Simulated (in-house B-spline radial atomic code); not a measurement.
Orbital energies and mean radii along the 8-electron series, configuration [He] 2s2 2p4. The effective charge is n√(-2ε), a non-relativistic measure. Computed with a radial B-spline atomic code at the basis-set limit: Dirac-Hartree-Fock, average of the configuration, finite nuclei.

```csv
ion,Z,energy of 2s1/2 (Eh),mean radius of 2s1/2 (bohr),energy of 2p1/2 (Eh),mean radius of 2p1/2 (bohr),energy of 1s1/2 (Eh),mean radius of 1s1/2 (bohr),effective charge of 2s1/2
Lu63+,71,-604.44,0.079079,-591.62,0.065399,-2566.91,0.019275,69.538
Hf64+,72,-624.62,0.077673,-611.52,0.064177,-2647.98,0.018943,70.689
Ta65+,73,-645.23,0.076302,-631.84,0.062986,-2730.63,0.01862,71.846
W66+,74,-666.28,0.074965,-652.59,0.061824,-2814.9,0.018304,73.009
Re67+,75,-687.78,0.07366,-673.78,0.060689,-2900.8,0.017996,74.177
Os68+,76,-709.73,0.072386,-695.43,0.059581,-2988.35,0.017694,75.351
Ir69+,77,-732.14,0.071142,-717.53,0.058498,-3077.61,0.0174,76.532
Pt70+,78,-755.03,0.069926,-740.1,0.05744,-3168.57,0.017112,77.719
Au71+,79,-778.4,0.068737,-763.14,0.056404,-3261.29,0.01683,78.912
Hg72+,80,-802.26,0.067575,-786.68,0.055392,-3355.78,0.016554,80.113
Tl73+,81,-826.62,0.066438,-810.71,0.0544,-3452.09,0.016283,81.32
Pb74+,82,-851.49,0.065324,-835.24,0.053429,-3550.24,0.016018,82.535
Bi75+,83,-876.9,0.064234,-860.3,0.052477,-3650.26,0.015759,83.757
Po76+,84,-902.83,0.063166,-885.89,0.051545,-3752.19,0.015504,84.986
At77+,85,-929.32,0.062119,-912.02,0.05063,-3856.12,0.015254,86.224
Rn78+,86,-956.34,0.061094,-938.71,0.049733,-3961.87,0.01501,87.469
Fr79+,87,-983.96,0.060087,-965.96,0.048852,-4069.8,0.014769,88.723
Ra80+,88,-1012.17,0.059099,-993.8,0.047987,-4179.77,0.014533,89.985
Ac81+,89,-1041,0.058129,-1022.25,0.047137,-4291.97,0.0143,91.258
```

Q: How does the screening of 2s1/2 change?

A: Z less the effective charge goes from 1.46 at Z = 71 to -2.26 at Z = 89; as the effective charge is taken from the energy by the non-relativistic formula, relativistic binding enters this too.

Time and hardware: 19 timed runs behind this took 0.19 to 1.1 s of wall time each (median 0.41 s), on one thread (processor not recorded).
